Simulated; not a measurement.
`OC[SiH](O)F` + `C[SiH2]O` → `C[Si@H](O)[Si@H](O)F` + CH₃OH  (formal exchange of groups at the Si–C bond)

Isolated molecules relaxed with PBE0-D4/def2-TZVP; ΔE leaves out vibrations. CCSD(T)/CBS is the MP2 limit (def2-TZVPP, def2-QZVPP) plus CCSD(T) − MP2 in def2-TZVPP, frozen cores. This one scheme is used for every species. DFT in def2-TZVPP. One conformer a species, not always the lowest.

`OC[SiH](O)F`:

Cartesian coordinates in Å:
```
O 0.522 -1.599 -0.194
C 0.990 -0.280 0.112
Si -0.496 0.860 0.178
O -1.348 0.729 -1.206
F -1.370 0.330 1.415
H 0.044 -1.930 0.572
H 1.657 0.007 -0.705
H 1.593 -0.266 1.029
H -0.227 2.295 0.402
H -1.366 -0.145 -1.603
```

`C[SiH2]O`:

Z-matrix (Å, degrees):
```
C
Si 1 1.863
H 1 1.093 2 111.0
H 1 1.094 2 110.2 3 119.8
H 1 1.093 2 111.5 3 -120.7
O 2 1.652 1 112.6 3 57.7
H 2 1.492 1 108.9 3 -179.5
H 2 1.483 1 110.6 3 -59.4
H 6 0.957 2 117.7 1 68.6
```

`C[Si@H](O)[Si@H](O)F`:

```xyz
13

C     0.781   -1.812   -0.833
Si    0.861   -0.085   -0.152
O     1.369   -0.160    1.421
Si   -1.215    1.022   -0.105
O    -1.127    1.855    1.314
F    -2.440   -0.015   -0.045
H     0.040   -2.410   -0.300
H     0.514   -1.795   -1.893
H     1.755   -2.300   -0.737
H     1.803    0.732   -0.976
H     1.031    0.528    1.999
H    -1.562    1.946   -1.221
H    -1.810    2.492    1.528
```

CH₃OH:

```xyz
6

C    -0.234   -0.202   -0.176
O     0.246    0.622    0.861
H    -1.260   -0.471    0.079
H     0.345   -1.128   -0.277
H    -0.248    0.310   -1.146
H     1.150    0.870    0.659
```

CCSD(T)/CBS gives +2.2 kcal/mol.

Q: Another level gave +2.5 kcal/mol. Which?
A. B2PLYP/def2-TZVPP
B. PBE0/def2-TZVPP
C. PBE-D4/def2-TZVPP
D. LC-ωPBE/def2-TZVPP

A: A. B2PLYP 2.5, PBE0 0.4, LC-ωPBE 1.5, PBE-D4 -0.8 kcal/mol.

Largest T1 diagnostic among the species: 0.012.

The D4 term adds −0.8 kcal/mol with B3LYP and −0.5 kcal/mol with PBE0; it sums over pairs of atoms, weighted by their polarisabilities, and B3LYP, whose exchange is more repulsive, gets the larger term. From PBE to PBE0 (25 % exact exchange), in def2-TZVPP and without D4, ΔE moves by +0.7 kcal/mol.

B3LYP here is the variant with VWN-RPA as its local correlation; programs differ in this.

CCSD(T)/CBS has its own doubt, a few kJ/mol and more with outer-core shells, so smaller differences from it don't rank the levels.

Wall times of runs on species here (6 to 13 atoms): PBE0-D4/def2-TZVPP single point (4 runs), 1.2 to 9 s each on 2 to 4 threads; LC-wPBE/def2-TZVPP single point (3 runs), 1.8 to 7.5 s each on 2 to 4 threads; CCSD(T)/def2-TZVPP single point (4 runs), 6.5 s to 2.6 min each on 2 to 4 threads, plus one NVIDIA H100 GPU for one of the runs; PBE0-D4/def2-TZVP vibrational analysis (4 runs), 29 s to 2.7 min each on 2 to 4 threads, plus one NVIDIA H100 GPU for one of the runs. The processor was Arm Neoverse V1 (where recorded). Some hosts and some GPUs were shared with other jobs. The program was a development build.
